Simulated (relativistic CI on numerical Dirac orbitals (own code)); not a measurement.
Calculated levels, At²⁴⁺

These numbers are calculated, not measured: Dirac-Coulomb-Breit CI, orbitals from a KLI potential per configuration, a model potential for QED, unscaled Slater integrals (own radial code, finite nucleus).

Configurations in the expansion (outside the closed core [Kr] 4d10): 4f14 5s, 4f14 5p, 4f13 5s2, 4f14 5d, 4f12 5s 5p2, 4f13 5s 5p, 4f12 5s2 5p, 4f13 5p2, 4f14 5f, 4f12 5s 5d2, 4f14 5g, 4f12 5s2 5d, 4f13 5p 5d, 4f13 5s 5d, 4f12 5s 5p 5d, 4f14 6s. Levels of other configurations are missing.

The lowest level is 4f14 5s 2S_1/2, with 100 % of that term; Hund's rules for 4f14 5s give 2S with J = 1/2, in agreement.

```
No.  Configuration  Term     J  E (cm⁻¹)    %  Next component (%)  Lifetime (s)               jj configuration (%)
  1        4f14 5s    2S   1/2         0  100                                                             5s (100)
  2        4f14 5p   2P°   1/2    436891  100                          3.42e-11                        5p1/2 (100)
  3       4f13 5s2   2F°   7/2    555732   99      1 4f13 5p2 2F°                                     4f7/2^7 (99)
  4       4f13 5s2   2F°   5/2    608719   99      1 4f13 5p2 2F°      4.38e-04               4f5/2^5 4f7/2^8 (99)
  5        4f14 5p   2P°   3/2    772090  100                          6.08e-12                        5p3/2 (100)
  6     4f13 5s 5p    4D   7/2    936299   37               25 4F      5.42e-09              4f7/2^7 5s 5p1/2 (99)
  7     4f13 5s 5p    2G   7/2    966312   34               29 4D      1.37e-10              4f7/2^7 5s 5p1/2 (96)
  8     4f13 5s 5p    4G   9/2    969308   39               35 2G      1.10e-10              4f7/2^7 5s 5p1/2 (98)
  9     4f13 5s 5p    2D   5/2    972862   27               26 4F      1.07e-10              4f7/2^7 5s 5p1/2 (92)
 10     4f13 5s 5p    4G   5/2    991823   56               22 2F      8.83e-10      4f5/2^5 4f7/2^8 5s 5p1/2 (94)
 11     4f13 5s 5p    2D   5/2   1023502   35               20 2F      1.34e-10      4f5/2^5 4f7/2^8 5s 5p1/2 (96)
 12     4f13 5s 5p    2G   7/2   1024557   42               31 4G      1.06e-10      4f5/2^5 4f7/2^8 5s 5p1/2 (97)
 13     4f13 5s 5p    4F   3/2   1029566   49               35 2D      9.91e-11      4f5/2^5 4f7/2^8 5s 5p1/2 (98)
 14     4f13 5s 5p    4G  11/2   1271086  100                          2.97e-06             4f7/2^7 5s 5p3/2 (100)
 15     4f13 5s 5p    2D   3/2   1280994   65               34 4D      1.10e-08              4f7/2^7 5s 5p3/2 (95)
 16     4f13 5s 5p    4D   5/2   1284943   41               29 2F      4.41e-10              4f7/2^7 5s 5p3/2 (96)
 17     4f13 5s 5p    4F   7/2   1290940   34               32 2F      5.00e-10              4f7/2^7 5s 5p3/2 (99)
 18     4f13 5s 5p    4F   9/2   1291666   59               23 2G      7.71e-10             4f7/2^7 5s 5p3/2 (100)
 19     4f13 5s 5p    4D   1/2   1314883  100                          1.53e-06     4f5/2^5 4f7/2^8 5s 5p3/2 (100)
 20     4f13 5s 5p    4D   3/2   1329223   48               30 4F      3.58e-10      4f5/2^5 4f7/2^8 5s 5p3/2 (95)
 21     4f13 5s 5p    2G   9/2   1333271   58               41 4G      1.30e-10      4f5/2^5 4f7/2^8 5s 5p3/2 (97)
 22     4f13 5s 5p    4F   5/2   1341897   37               25 2F      8.51e-11      4f5/2^5 4f7/2^8 5s 5p3/2 (92)
 23     4f13 5s 5p    4F   7/2   1345267   31               30 2F      2.87e-10      4f5/2^5 4f7/2^8 5s 5p3/2 (99)
 24     4f13 5s 5p    2D   5/2   1358126   75               16 4F      4.06e-12              4f7/2^7 5s 5p3/2 (93)
 25     4f13 5s 5p    2G   9/2   1359120   83               13 4F      3.92e-12              4f7/2^7 5s 5p3/2 (95)
 26     4f13 5s 5p    2F   7/2   1373041   73               17 2G      3.61e-12              4f7/2^7 5s 5p3/2 (96)
 27     4f13 5s 5p    2D   3/2   1406046   76               20 4F      3.82e-12      4f5/2^5 4f7/2^8 5s 5p3/2 (95)
 28     4f13 5s 5p    2G   7/2   1412979   72               17 2F      3.82e-12      4f5/2^5 4f7/2^8 5s 5p3/2 (97)
 29     4f13 5s 5p    2F   5/2   1425945   78                9 4G      3.58e-12      4f5/2^5 4f7/2^8 5s 5p3/2 (96)
 30       4f13 5p2   2F°   7/2   1440154   34              21 4F°      1.38e-11               4f7/2^7 5p1/2^2 (99)
 31        4f14 5d    2D   3/2   1457701   97     2 4f13 5s 5p 2D      2.38e-12                         5d3/2 (97)
 32       4f13 5p2   2F°   5/2   1497054   38              31 4G°      1.36e-11       4f5/2^5 4f7/2^8 5p1/2^2 (99)
 33        4f14 5d    2D   5/2   1518472  100                          4.65e-12                        5d5/2 (100)
 34    4f12 5s2 5p   4G°  11/2   1551407   61              19 2H°      1.16e-07                 4f7/2^6 5p1/2 (95)
 35    4f12 5s2 5p   2I°  13/2   1557622   44              29 4I°      1.46e-06                 4f7/2^6 5p1/2 (95)
 36    4f12 5s2 5p   2F°   7/2   1564764   32              32 4D°      1.31e-07                 4f7/2^6 5p1/2 (99)
 37    4f12 5s2 5p   2G°   9/2   1568875   34              26 2H°      4.48e-07                 4f7/2^6 5p1/2 (99)
 38    4f12 5s2 5p   2D°   3/2   1600362   42              25 2P°      1.32e-08                 4f7/2^6 5p1/2 (88)
 39    4f12 5s2 5p   2F°   5/2   1602186   44              28 4G°      1.19e-07                 4f7/2^6 5p1/2 (87)
 40    4f12 5s2 5p   4I°  11/2   1604827   54              20 2I°      2.05e-07         4f5/2^5 4f7/2^7 5p1/2 (99)
 41    4f12 5s2 5p   4G°   9/2   1606165   34              30 4H°      2.97e-08         4f5/2^5 4f7/2^7 5p1/2 (99)
 42    4f12 5s2 5p   4G°   7/2   1615545   32              24 2G°      9.66e-08         4f5/2^5 4f7/2^7 5p1/2 (98)
 43    4f12 5s2 5p   2H°   9/2   1620253   31              24 2G°      2.48e-08         4f5/2^5 4f7/2^7 5p1/2 (97)
 44    4f12 5s2 5p   4F°   5/2   1621459   40              29 4D°      2.97e-08         4f5/2^5 4f7/2^7 5p1/2 (98)
 45    4f12 5s2 5p   2F°   7/2   1627261   29              28 4G°      1.49e-08         4f5/2^5 4f7/2^7 5p1/2 (99)
 46    4f12 5s2 5p   4P°   3/2   1653319   28              21 4D°      3.47e-08         4f5/2^5 4f7/2^7 5p1/2 (79)
 47    4f12 5s2 5p   4G°   5/2   1657146   28              26 2D°      2.23e-08         4f5/2^5 4f7/2^7 5p1/2 (74)
 48    4f12 5s2 5p   4D°   1/2   1658083   43              39 2P°      5.98e-09                 4f7/2^6 5p1/2 (85)
 49    4f12 5s2 5p   4I°   9/2   1662427   43              38 2H°      1.02e-07         4f5/2^4 4f7/2^8 5p1/2 (96)
 50    4f12 5s2 5p   2K°  13/2   1665951   74              24 2I°      1.58e-05         4f5/2^5 4f7/2^7 5p1/2 (95)
 51    4f12 5s2 5p   2H°  11/2   1670075   65              31 2I°      1.31e-08         4f5/2^5 4f7/2^7 5p1/2 (95)
 52    4f12 5s2 5p   4P°   1/2   1673173   55              28 4D°      7.43e-08         4f5/2^5 4f7/2^7 5p1/2 (99)
 53    4f12 5s2 5p   2G°   7/2   1675903   39              24 4H°      8.35e-09         4f5/2^4 4f7/2^8 5p1/2 (98)
 54    4f12 5s2 5p   4D°   3/2   1683387   48              29 2P°      1.19e-08         4f5/2^5 4f7/2^7 5p1/2 (97)
 55    4f12 5s2 5p   2F°   5/2   1703950   41              24 2D°      2.36e-08         4f5/2^4 4f7/2^8 5p1/2 (82)
 56    4f12 5s2 5p   2D°   3/2   1710258   36              28 2P°      3.12e-09         4f5/2^4 4f7/2^8 5p1/2 (86)
 57       4f13 5p2   4F°   9/2   1742955   58              27 4G°      4.85e-12           4f7/2^7 5p1/2 5p3/2 (99)
 58       4f13 5p2   2F°   5/2   1750695   48              32 4F°      4.87e-12           4f7/2^7 5p1/2 5p3/2 (97)
 59       4f13 5p2   2P°   3/2   1751433   61              20 2D°      8.55e-12           4f7/2^7 5p1/2 5p3/2 (92)
 60       4f13 5p2   2H°  11/2   1751953   64              31 4G°      8.46e-12           4f7/2^7 5p1/2 5p3/2 (95)
 61       4f13 5p2   2D°   5/2   1758858   69              20 4D°      7.63e-12           4f7/2^7 5p1/2 5p3/2 (96)
 62       4f13 5p2   2G°   7/2   1760284   42              18 2F°      5.12e-12           4f7/2^7 5p1/2 5p3/2 (98)
 63       4f13 5p2   2F°   7/2   1767114   49              39 4D°      6.48e-12           4f7/2^7 5p1/2 5p3/2 (96)
 64       4f13 5p2   2G°   9/2   1771670   67              21 4G°      7.07e-12           4f7/2^7 5p1/2 5p3/2 (96)
 65       4f13 5p2   4F°   3/2   1788860   75              19 2D°      5.20e-12   4f5/2^5 4f7/2^8 5p1/2 5p3/2 (99)
 66    4f12 5s2 5p   2P°   1/2   1793418   78              12 4D°      1.44e-10         4f5/2^4 4f7/2^8 5p1/2 (81)
 67       4f13 5p2   2P°   1/2   1801897   63              27 4D°      8.64e-12   4f5/2^5 4f7/2^8 5p1/2 5p3/2 (90)
 68       4f13 5p2   2H°   9/2   1806185   60              20 2G°      8.51e-12   4f5/2^5 4f7/2^8 5p1/2 5p3/2 (95)
 69       4f13 5p2   4G°   7/2   1808125   42              31 2F°      4.61e-12  4f5/2^5 4f7/2^8 5p1/2 5p3/2 (100)
 70       4f13 5p2   4G°   5/2   1811006   49              21 2F°      5.09e-12   4f5/2^5 4f7/2^8 5p1/2 5p3/2 (96)
```

Energies count from the lowest computed level; ° marks odd parity; lifetimes are radiative, by E1, M1, E2, M2, E3 decay to levels of this space only; some are left blank where a channel outside the calculation adds to the decay or the decay crosses a small, uncertain gap. Filled j subshells are mostly left out of the jj labels.

The mean weight of the leading LS term, summed over parents, in these 70 levels is 56 %, and that of the leading jj configuration (from the same eigenvectors) 95 %, so jj coupling describes them better and the LS labels are nominal.

At this charge transitions that keep the count of f electrons are usually good to a few per cent. Levels that differ in their count of f electrons can be misplaced by several ten thousand cm⁻¹, since the correlation energy of f electrons is missing or only estimated; rates across such gaps can be off by orders of magnitude.

LS names give the leading component of a level, which can be under half, so a name can repeat, a term be missing and a line seem to break the LS rules.

The calculation behind this took 3.1 s of wall time on one thread (processor not recorded).
